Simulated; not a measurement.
Polarisabilities and homonuclear dispersion coefficients (atomic units). All-electron calculation, scalar-relativistic Kohn-Sham, LDA (Slater exchange, Perdew-Wang correlation), spin-unpolarised, spherical densities, finite nucleus; Fermi nuclear charge, rms radius of each element as measured or else 0.836 A^(1/3) + 0.57 fm. Program: a radial shooting solver on a logarithmic mesh with Libxc functionals. Response by self-consistent Sternheimer equations with the Hartree and adiabatic LDA kernel, the relativistic mass of each level held fixed and spin-orbit coupling left out. For heavy and open-shell atoms this level of theory can miss by tens of per cent. "Uncoupled" leaves out the induced potential. Quadrupole and octupole values are given only where no p, d or f shell is open.

species      configuration  alpha1 (bohr^3)  alpha1, uncoupled  alpha2 (bohr^5)  alpha3 (bohr^7)       C6       C8  recommended alpha1
As+      [Ar] 3d10 4s2 4p2            16.88              26.07                -                -    102.7        -                   -
Ac+               [Rn] 7s2            95.85              167.3             2753            30820     1350   122400                   -
Ag2+              [Kr] 4d9            6.284              9.560                -                -    32.75        -                   -
Cs                [Xe] 6s1            352.6              452.6            12260           454900     5731  1046000       400.9 +/- 0.7
Fr2+              [Hg] 6p5            14.66              24.50                -                -    129.1        -                   -
Be                [He] 2s2            43.78              80.52            369.7             5891    263.7    13540      37.74 +/- 0.03
Li2+                   1s1          0.06620            0.06689          0.02877          0.03197  0.01144  0.02817                   -
He                    [He]            1.658              1.808            3.580            18.64    1.865    21.46   1.38375 +/- 2e-05

Recommended values: Schwerdtfeger and Nagle, table of static dipole polarisabilities (2023 update), measured or computed.

Beside tabulated values, note that spin-unpolarised runs miss the spin-polarisation part of the exchange energy of open shells.

Time and hardware: 8 timed runs behind this took 0.04 to 0.84 s of wall time each (median 0.38 s), on one thread (processor not recorded).
